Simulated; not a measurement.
`N[CH]([AlH2])[SiH3]` + `CC(N)=S` → `CC(=S)[NH][AlH2]` + `NC[SiH3]`  (ligand exchange at the Al–C bond)

Isolated molecules relaxed with PBE0-D4/def2-TZVP; ΔE leaves out vibrations. CCSD(T)/CBS adds triple-zeta CCSD(T) − MP2 to the extrapolated MP2 energy (def2 sets, frozen cores). DFT in def2-TZVPP. B3LYP here is the variant with VWN-RPA as its local correlation; programs differ in this. Each species was taken in one conformer, which may not be the lowest.

```json
{"level": "PBE-D4", "ΔE (kcal/mol)": "-20.4"}
{"level": "r2SCAN-D4", "ΔE (kcal/mol)": "-21.9"}
{"level": "B3LYP-D4", "ΔE (kcal/mol)": "-22.9"}
{"level": "ωB97X-V", "ΔE (kcal/mol)": "-21.9"}
{"level": "SCS-MP2/def2-TZVPP", "ΔE (kcal/mol)": "-24.4"}
{"level": "CCSD(T)/def2-TZVPP", "ΔE (kcal/mol)": "-23.8"}
{"level": "HF/CBS(def2)", "ΔE (kcal/mol)": "-25.0"}
{"level": "MP2/CBS(def2)", "ΔE (kcal/mol)": "-23.2"}
```

Task: What does CCSD(T)/CBS give? (Estimate.)

Result: Computed: -23.2 kcal/mol. The listed levels differ from it by 2.8, 1.3, 0.3, 1.3, -1.2, -0.6, -1.8, 0.0 kcal/mol.

Largest T1 diagnostic among the species: 0.017.

In def2-TZVPP, CCSD(T) changes the Hartree–Fock value by +1.1 kcal/mol (the triples alone add +0.1 kcal/mol) and MP2 changes it by +1.1 kcal/mol.

CCSD(T)/CBS has its own doubt, a few kJ/mol and more with outer-core shells, so smaller differences from it don't rank the levels.

Wall-clock times of runs on species here (9 to 12 atoms): PBE-D4/def2-TZVPP single point (4 runs), 2 to 3 s each on 2 to 4 threads; PBE0-D4/def2-TZVP vibrational analysis (2 runs), 81 s to 1.7 min each on 2 threads. They ran on Arm Neoverse V1 or Arm Neoverse V2. The hosts were shared, and the program was a development build.
